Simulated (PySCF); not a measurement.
Two species compared at the same levels of theory.

First species: C3H8N2Si.
InChI=1S/C3H8N2Si/c1-2-3-5-6-4/h1,5H,3-4,6H2

Second species: C3H8F2O2Si.
SMILES with atom numbers: `[CH3:1][C@@H:2]([O:3][SiH3:4])[O:5][CH:6]([F:7])[F:8]` (hydrogens: H9, H10, H11 on C1; H12 on C2; H13, H14, H15 on Si4; H16 on C6)

Levels: wB97X-D/def2-SVPD for dipole moment, HOMO energy, LUMO energy, HOMO–LUMO gap, static isotropic polarisability and electronic spatial extent ⟨r²⟩ about the centre of nuclear charge; TDDFT wB97X-D/def2-SVPD for lowest singlet excitation; TDA wB97X-D/def2-SVPD for lowest triplet excitation (Tamm–Dancoff); GFN2-xTB for rotational constant A and rotational constant C. Geometries: GFN2-xTB. All species are isolated and taken at one optimised geometry, non-relativistic unless stated. Electronic properties by PySCF.

Dipoles, sizes and rotational constants follow the conformer. The torsions of the flexible species, by atom-mapped SMILES:
- `[CH:1]#[C:2][CH2:3][NH:4][SiH2:5][NH2:6]`: C2–C3–N4–Si5 82°, C3–N4–Si5–N6 180°, H–N6–Si5–N4 -48°, H–N6–Si5–N4 178°
- `[CH3:1][C@@H:2]([O:3][SiH3:4])[O:5][CH:6]([F:7])[F:8]`: C1–C2–O3–Si4 62°, C1–C2–O5–C6 176°, C2–O5–C6–F7 151°

Which of the two has the higher HOMO–LUMO gap, and by how much?

The second: 12.47 eV against 11.02 eV, a difference of 1.45 eV.

Which has the higher LUMO energy?

The first: 2.09 eV against 1.76 eV, a difference of 0.33 eV.

Which has the higher S1 energy?

The second: 7.76 eV against 6.53 eV, a difference of 1.23 eV.

Which of the two has the higher HOMO energy, and by how much?

The first: -8.93 eV against -10.71 eV, a difference of 1.78 eV.

Which of the two has the higher rotational constant C, and by how much?

The first: 1.269 GHz against 0.884 GHz, a difference of 0.385 GHz.

Which has the higher dipole moment?

The second: 2.89 D against 0.88 D, a difference of 2.01 D.

Which of the two has the higher ⟨r²⟩, and by how much?

The second: 1310 bohr² against 954 bohr², a difference of 356 bohr².

Which of the two has the higher T1 energy, and by how much?

The second: 7.44 eV against 5.57 eV, a difference of 1.87 eV.

On the first: A dipole of 0.88 D is allowed in C1, and pure rotational transitions are dipole-allowed. The vertical singlet–triplet gap S1 − T1 is 0.96 eV (TDDFT singlet less Tamm–Dancoff triplet).

On the second: S1 lies 4.71 eV below the HOMO–LUMO gap; its leading configuration is HOMO→LUMO, weight 0.81.

Of two timed runs behind this (TDDFT wB97X-D/def2-SVPD; inputs of 14 to 16 atoms), the shorter took 53 s of wall time and the longer 2.1 min, on one thread of Arm Neoverse N1. The hosts were shared with other jobs, which can slow a run.
